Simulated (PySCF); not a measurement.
Order these species by their calculated properties.

All species are isolated and taken at one optimised geometry, non-relativistic unless stated; the electronic structure was computed with PySCF and density fitting.

The conformers computed, where there is a choice (atom-mapped SMILES and torsion angles):
- `[CH3:1][C:2]1([C:3](=[O:4])[F:5])[CH2:6][CH2:7]1`: C1–C2–C3–O4 0°
- `[NH2:1][CH2:2][c:3]1[cH:4][cH:5][c:6]([F:7])[cH:8][cH:9]1`: N1–C2–C3–C4 88°, H–N1–C2–C3 59°, H–N1–C2–C3 -59°
- `[O-:1][n+:2]1[cH:3][cH:4][c:5]([CH:6]([F:7])[F:8])[cH:9][cH:10]1`: C4–C5–C6–F7 -121°
- `[CH2:1]=[N:2][C:3](=[CH2:4])[O:5][SiH2:6][OH:7]`: C1–N2–C3–C4 43°, N2–C3–O5–Si6 -4°, C3–O5–Si6–O7 179°, H–O7–Si6–O5 179°
- `[CH3:1][CH2:2][c:3]1[cH:4][n:5]([CH3:6])[cH:7][n:8]1`: C1–C2–C3–C4 91°
- `[CH2:1]=[N:2][SiH2:3][O:4][C:5]([CH3:6])=[O:7]`: C1–N2–Si3–O4 -136°, N2–Si3–O4–C5 -167°, Si3–O4–C5–C6 178°
- `[OH:1][Si@@H:2]([SH:3])[S:4][SiH:5]1[CH2:6][CH2:7]1`: O1–Si2–S4–Si5 -62°, Si2–S4–Si5–C6 10°, H–O1–Si2–S3 -170°, H–S3–Si2–O1 -24°
- `[NH2:1][CH2:2][c:3]1[cH:4][cH:5][cH:6][c:7]([F:8])[cH:9]1`: N1–C2–C3–C4 -88°, H–N1–C2–C3 -59°, H–N1–C2–C3 59°
- `[CH2:1]=[CH:2]/[C:3]([CH3:4])=[N:5]/[N:6]=[CH:7]\[CH3:8]`: C1–C2–C3–C4 1°, C3–N5–N6–C7 -103°
- `[CH2:1]=[CH:2][C@H:3]([CH3:4])[C:5](=[O:6])[F:7]`: C1–C2–C3–C4 -124°, C2–C3–C5–O6 -115°

The conformers of `C#CC1=C(F)N(C)CC1` aren't listed.

(1) Rank by HOMO–LUMO gap, highest first (CAM-B3LYP/def2-SVPD at GFN2-xTB geometries).
A. `O[SiH2]OC(N=C)=C`
B. `c1[n+](ccc(C(F)F)c1)[O-]`
C. `CC1(C(=O)F)CC1`
D. `NCc1ccc(F)cc1`

(2) By how much do the two ends of that ranking differ?

(3) Rank by smallest rotational constant, highest first (GFN2-xTB).
A. `CCc1cn(C)cn1`
B. `NCc1ccc(F)cc1`
C. `C1[SiH](C1)S[Si@H](S)O`
D. `NCc1cccc(F)c1`
E. `[O-][n+]1ccc(C(F)F)cc1`
F. `C=NC(=C)O[SiH2]O`
G. `C=N[SiH2]OC(C)=O`
H. `CC1(C(=O)F)CC1`

(4) Rank by lowest triplet excitation (Tamm–Dancoff), lowest first (TDA CAM-B3LYP/def2-SVPD at GFN2-xTB geometries).
A. `CC1(C(=O)F)CC1`
B. `CCC1=CN(C)C=N1`
C. `[O-][n+]1ccc(C(F)F)cc1`
D. `S[Si@H](O)S[SiH]1CC1`
E. `F[SiH3]`
F. `C=C/C(C)=N/N=C\C`

(5) Rank by lowest singlet excitation, lowest first (TDDFT CAM-B3LYP/def2-SVPD at GFN2-xTB geometries).
A. `CCc1cn(C)cn1`
B. `C=N[SiH2]OC(C)=O`
C. `FC(=O)[C@H](C=C)C`
D. `C#CC1=C(F)N(C)CC1`
E. `NCC1=CC=C(F)C=C1`
F. `F[SiH3]`
G. `O[Si@@H](S)S[SiH]1CC1`
H. `C=C/C(C)=N/N=C\C`

(6) By how much do the two ends of that ranking differ?

(7) Rank by electronic spatial extent ⟨r²⟩ about the centre of nuclear charge, highest first (CAM-B3LYP/def2-SVPD at GFN2-xTB geometries).
A. `FC(C1(CC1)C)=O`
B. `F[SiH3]`
C. `NCC1=CC=CC(F)=C1`
D. `[O-][n+]1ccc(C(F)F)cc1`
E. `C=NC(=C)O[SiH2]O`

(8) Give the two extremes of that set in Å².

(9) Rank by HOMO energy, lowest first (CAM-B3LYP/def2-SVPD at GFN2-xTB geometries).
A. `C#CC1=C(F)N(C)CC1`
B. `C(=N/N=C(/C=C)C)/C`
C. `CC1(C(=O)F)CC1`
D. `NCC1=CC=CC(F)=C1`
E. `F[SiH3]`

Results:

(1) C (10.82 eV), D (8.52 eV), A (7.58 eV), B (7.19 eV).

(2) By 3.63 eV, between `CC1(C(=O)F)CC1` and `[O-][n+]1ccc(C(F)F)cc1`.

(3) H (1.816 GHz), A (1.134 GHz), F (1.064 GHz), G (0.965 GHz), D (0.886 GHz), B (0.835 GHz), C (0.778 GHz), E (0.689 GHz).

(4) C (2.56 eV), F (3.05 eV), B (4.44 eV), D (4.99 eV), A (5.51 eV), E (7.53 eV).

(5) B (4.02 eV), H (4.58 eV), D (4.92 eV), E (5.31 eV), G (5.64 eV), C (5.88 eV), A (6.08 eV), F (8.13 eV).

(6) By 4.11 eV, between `F[SiH3]` and `C=N[SiH2]OC(C)=O`.

(7) D (1559 bohr²), C (1280 bohr²), E (1080 bohr²), A (699 bohr²), B (126 bohr²).

(8) `F[SiH3]`: 35 Å²; `[O-][n+]1ccc(C(F)F)cc1`: 437 Å².

(9) E (-11.34 eV), C (-10.17 eV), D (-8.26 eV), B (-7.55 eV), A (-6.74 eV).

Cost: 12 timed runs behind this (TDDFT CAM-B3LYP/def2-SVPD; inputs of 5 to 18 atoms) needed 1.9 s to 2.3 min of wall time each (median 58 s), on one thread of various Arm Neoverse and Intel Xeon processors (where recorded). Some hosts were shared with other jobs.
